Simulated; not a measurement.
Consider the ligand exchange at the Si–F bond: `C[Si](C)(F)F` + H₂S → `C[Si](C)(F)S` + H–F.

Isolated molecules relaxed with PBE0-D4/def2-TZVP; ΔE leaves out vibrations. CBS: MP2 limit from def2 TZ/QZ plus the TZ coupled-cluster correction, frozen cores. This one scheme is used for every species. Functionals use def2-TZVPP. B3LYP here is the variant with VWN-RPA as its local correlation; programs differ in this. HSE06 is defined as in plane-wave codes. One conformer a species, not always the lowest.

`C[Si](C)(F)F`:

Z-matrix (Å, degrees):
```
C
Si 1 1.845
H 1 1.092 2 110.5
H 1 1.093 2 110.9 3 -119.9
H 1 1.093 2 110.9 3 119.9
C 2 1.845 1 115.8 3 180.0
F 2 1.596 1 108.7 3 -57.4
F 2 1.596 1 108.7 3 57.4
H 6 1.092 2 110.5 1 -180.0
H 6 1.093 2 110.9 1 -60.1
H 6 1.093 2 110.9 1 60.1
```

H₂S:

Z-matrix (Å, degrees):
```
S
H 1 1.341
H 1 1.341 2 92.3
```

`C[Si](C)(F)S`:

Cartesian coordinates in Å:
```
C -1.536 -0.544 -0.015
Si 0.058 0.203 0.567
C 1.035 0.961 -0.814
F -0.280 1.348 1.637
S 1.227 -1.193 1.697
H -1.347 -1.371 -0.706
H -2.109 -0.933 0.828
H -2.143 0.201 -0.537
H 1.336 0.200 -1.539
H 1.938 1.438 -0.430
H 0.439 1.713 -1.340
H 1.382 -2.023 0.652
```

H–F:

Z-matrix (Å, degrees):
```
F
H 1 0.920
```

(1) Is it downhill or uphill in electronic energy at CCSD(T)/CBS, and by how much? (An estimate is asked.)

(2) What do these levels give: revPBE-D4, B97M-V, B3LYP-D4, BHLYP-D4, ωB97M-V, r2SCAN0, HSE06, BHLYP, LC-ωPBE, MP2/def2-TZVPP, SCS-MP2/def2-TZVPP, CCSD/CBS(def2)? (Best estimate.)

Largest T1 diagnostic among the species: 0.011.

Results:

(1) The program gave: Uphill: ΔE = +95.7 kJ/mol.

(2) Computed: revPBE-D4 82.0, B97M-V 106.0, B3LYP-D4 101.2, BHLYP-D4 106.1, ωB97M-V 100.8, r2SCAN0 101.3, HSE06 93.5, BHLYP 115.2, LC-ωPBE 100.3, MP2/def2-TZVPP 93.7, SCS-MP2/def2-TZVPP 101.5, CCSD/CBS(def2) 100.1 kJ/mol.

At CCSD(T), def2-SVP lies +7.4 kJ/mol from the extrapolated value and def2-TZVPP +4.2 kJ/mol. In def2-TZVPP, CCSD(T) changes the Hartree–Fock value by −23.0 kJ/mol (the triples alone add −4.4 kJ/mol) and MP2 changes it by −29.3 kJ/mol.

Wall-clock times of runs on species here (2 to 12 atoms): revPBE-D4/def2-TZVPP single point (4 runs), 0.15 to 2.4 s each; PBE0-D4/def2-TZVPP single point (4 runs), 0.15 to 3.8 s each; CCSD(T)/def2-SVP single point (4 runs), 0.15 to 6 s each; B97M-V/def2-TZVPP single point (4 runs), 0.45 to 11 s each; PBE0-D4/def2-TZVP relaxation (4 runs), 0.6 to 29 s each; CCSD(T)/def2-TZVPP single point (4 runs), 0.25 s to 3.8 min each. They ran on 2 to 4 threads of Arm Neoverse V1 or Arm Neoverse V2 (where recorded). Some hosts were shared with other jobs. The program was a development build.
